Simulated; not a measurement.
Species: C3H5Br, SMILES `BrC1CC1` (charge 0, multiplicity 1), formula C$_{3}$H$_{5}$Br.

**Question.** How many basis functions does frozen-core CCSD(T)/def2-TZVPP // TPSSh-D3(BJ)/def2-TZVP use, how many core orbitals are frozen, and how many electrons are correlated?

**Answer.** 211 basis functions and 12 frozen orbitals, which leaves 34 correlated electrons (filled d shells below the valence shell are correlated). Core time is of the order of minutes.
